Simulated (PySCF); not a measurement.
ZnCl2(THF)2, C8H16Cl2O2Zn (singlet state).
Cartesian coordinates in Å at the PBE0-D3(BJ)/def2-SVP level; atoms count from 1:
```
atom  x, y, z in Å
Zn1    0.4143   -0.0984    0.2928
Cl2   -0.0979   -0.7457    2.3391
Cl3    2.3376    0.2157   -0.7388
O4    -0.5947    1.7191    0.0580
C5     0.2277    2.8296   -0.3250
C6     0.7568    3.3892    0.9938
C7    -0.2755    2.9153    2.0404
C8    -1.3152    2.1657    1.2137
H9    -0.4097    3.5549   -0.8589
H10    1.0044    2.4456   -0.9984
H11    1.7513    2.9705    1.2045
H12    0.8544    4.4832    0.9547
H13    0.1846    2.2176    2.7547
H14   -0.7241    3.7415    2.6091
H15   -1.7261    1.2797    1.7136
H16   -2.1335    2.8221    0.8713
O17   -0.6219   -1.4371   -0.9401
C18   -1.0811   -2.6264   -0.2854
C19    0.1337   -3.5431   -0.3090
C20    0.8769   -3.1290   -1.5966
C21    0.1127   -1.8949   -2.0839
H22   -1.9271   -3.0325   -0.8668
H23   -1.4152   -2.3439    0.7209
H24    0.7479   -3.3386    0.5808
H25   -0.1448   -4.6057   -0.2888
H26    1.9212   -2.8632   -1.3814
H27    0.8765   -3.9220   -2.3576
H28    0.7610   -1.0717   -2.4090
H29   -0.6137   -2.1399   -2.8768
```

Definitions: NICS(0) = −σiso at the ring centroid; NICS(1) = −σiso and NICS(1)zz = −σzz at ±1 Å along the ring normal z. Level: GIAO B3LYP/pcSseg-1 (pcSseg-2 on Zn) (PySCF, non-relativistic, gas phase) on the PBE0-D3(BJ)/def2-SVP geometry, one conformer.

Ring bond lengths (Å): O4–C5 1.434, C5–C6 1.527, C6–C7 1.545, C7–C8 1.525, C8–O4 1.433; O17–C18 1.433, C18–C19 1.522, C19–C20 1.543, C20–C21 1.531, C21–O17 1.434.

Q: Give the NICS values of each ring in ppm.

A: 
```csv
ring,type,NICS(0),"NICS(1), two faces","NICS(1)zz, two faces",rms pucker (Å),"centre to ring atoms, mean (Å)"
O4–C5–C6–C7–C8,5-membered ring with O,-8.4,-5.0 / -3.4,-8.7 / -8.2,0.17,1.25
O17–C18–C19–C20–C21,5-membered ring with O,-8.4,-5.0 / -3.4,-8.8 / -8.2,0.18,1.25
```

Q: What do they say, and how far can they be read as aromaticity?

A: 
- O4–C5–C6–C7–C8: mean NICS(1)zz -8.4 ppm, shielded. C5, C6, C7, C8 have four or more neighbours, so the value isn't read as a sign of a π ring current. A hydrogen on C8, outside the ring, lies only 1.44 Å from a NICS(1) probe, which then mostly feels that atom.
- O17–C18–C19–C20–C21: mean NICS(1)zz -8.5 ppm, shielded. C18, C19, C20, C21 have four or more neighbours; no verdict on aromaticity is drawn. A hydrogen on C18, outside the ring, lies only 1.39 Å from a NICS(1) probe, which then mostly feels that atom.

Q: At the second NICS(1) probe listed for ring O17–C18–C19–C20–C21, 1 Å off the ring, what do the in-plane components average?

A: The isotropic value is a third of the trace: (3 × -3.4 − (-8.2))/2 = -1.0 ppm.

Q: List the ring angles.

A: 
- O4–C5–C6–C7–C8: O4 105.2°, C5 104.6°, C6 104.0°, C7 103.8°, C8 104.3°; sum 521.9° against 540° for a flat convex ring.
- O17–C18–C19–C20–C21: O17 105.3°, C18 103.7°, C19 103.6°, C20 104.0°, C21 105.0°; sum 521.6° against 540° for a flat convex ring.

Q: What are the shieldings of the ring atoms and their hydrogens in the same run (means over atoms taken as equivalent)?

A: 
```csv
atoms,environment,σ isotropic (ppm)
O4 (×2),oxygen bonded to 2 C and Zn,254.3
C5 (×4),"carbon bonded to C, O and 2 H",106.0
C6 (×4),carbon bonded to 2 C and 2 H,153.3
H9 (×8),hydrogen on carbon,27.20
H11 (×8),hydrogen on carbon,29.52
```

Q: How do the values depend on the level or the medium?

A: 
```csv
level,"NICS(0), O4–C5–C6–C7–C8","mean NICS(1)zz, O4–C5–C6–C7–C8","NICS(0), O17–C18–C19–C20–C21","mean NICS(1)zz, O17–C18–C19–C20–C21"
"B3LYP/pcSseg-1 (pcSseg-2 on Zn), gas",-8.4,-8.4,-8.4,-8.5
"PBE/pcSseg-1 (pcSseg-2 on Zn), gas",-8.6,-8.7,-8.6,-8.8
"PBE0/pcSseg-1 (pcSseg-2 on Zn), gas",-8.8,-8.7,-8.8,-8.8
```

The geometry is the same throughout.

Wall-clock times with 29 atoms in the input: B3LYP/pcSseg-1 Zn:pcSseg-2 NMR shielding, 70 s; PBE/pcSseg-1 Zn:pcSseg-2 NMR shielding, 73 s; PBE0/pcSseg-1 Zn:pcSseg-2 NMR shielding, 91 s. They ran on 2 threads of Intel Xeon 6975P-C. This isn't a like-for-like benchmark. The hosts were shared with other jobs, which can slow a run.
